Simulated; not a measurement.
Reaction (formal hydrolysis of a B–S bond): `CSB(O)CF` + H₂O → `OB(O)CF` + CH₃SH

Computed with an electronic-structure code on PBE0-D4/def2-TZVP structures; ΔE is electronic, products minus reactants. CBS: MP2 limit from def2 TZ/QZ plus the TZ coupled-cluster correction, frozen cores. This one scheme is used for every species. Functionals use def2-TZVPP. B3LYP here is the variant with VWN-RPA as its local correlation; programs differ in this. Each species was taken in one conformer, which may not be the lowest.

(1) Is it downhill or uphill in electronic energy at CCSD(T)/CBS, and by how much? (Estimate.)

(2) What do these levels give: PBE-D4, ωB97X-V, PBE, r2SCAN, PBE0, B3LYP, CCSD/def2-TZVPP, CCSD(T)/def2-TZVPP, MP2/def2-QZVPP, SCS-MP2/def2-QZVPP, HF/CBS(def2), MP2/CBS(def2)? (Estimate.)

Largest T1 diagnostic among the species: 0.012.

Answers

(1) The calculation gave: Downhill: ΔE = -47.7 kJ/mol.

(2) The calculation gave: PBE-D4 -42.2, ωB97X-V -53.7, PBE -48.4, r2SCAN -50.5, PBE0 -51.9, B3LYP -63.8, CCSD/def2-TZVPP -57.5, CCSD(T)/def2-TZVPP -52.4, MP2/def2-QZVPP -44.1, SCS-MP2/def2-QZVPP -51.4, HF/CBS(def2) -79.3, MP2/CBS(def2) -42.0 kJ/mol.

In def2-TZVPP, CCSD(T) changes the Hartree–Fock value by +26.4 kJ/mol (the triples alone add +5.2 kJ/mol) and MP2 changes it by +32.1 kJ/mol. From PBE to PBE0 (25 % exact exchange), in def2-TZVPP and without D4, ΔE moves by −3.5 kJ/mol. The D4 term adds +9.8 kJ/mol with B3LYP and +5.5 kJ/mol with PBE0; it sums over pairs of atoms, weighted by their polarisabilities, and B3LYP, whose exchange is more repulsive, gets the larger term.

Wall times of runs on species here (3 to 12 atoms): PBE-D4/def2-TZVPP single point (4 runs), 0.25 to 3.5 s each; wB97X-V/def2-TZVPP single point (4 runs), 0.5 to 11 s each; PBE0-D4/def2-TZVP relaxation (4 runs), 0.8 to 45 s each; CCSD(T)/def2-TZVPP single point (4 runs), 0.3 s to 7 min each. They ran on 2 to 4 threads of Arm Neoverse V1 or Intel Xeon 6975P-C (where recorded). Some hosts were shared with other jobs. The program was a development build.
